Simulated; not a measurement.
Removal energies from the copernicium ion Cn6+, [Rn] 5f14 6d6, by Delta-SCF beside the eigenvalue of the level emptied. Calculated with a radial shooting solver on a logarithmic mesh with Libxc functionals: non-relativistic Kohn-Sham, PBE, spin-polarised, spherical densities, point nucleus. Open shells are filled with parallel spins first.

removed from              final configuration  Delta-SCF (eV)  -eigenvalue (eV)
6d                              [Rn] 5f14 6d5          87.682            80.562
6p                          [Hg] 5f14 6p5 6d6          132.79            124.63
6s            [Xe] 4f14 5d10 5f14 6s1 6p6 6d6          160.32            151.75
5f                              [Rn] 5f13 6d6          184.79            172.43

Timing: 5 timed runs behind this needed 0.34 to 0.36 s of wall time each (median 0.34 s), on one thread (processor not recorded).
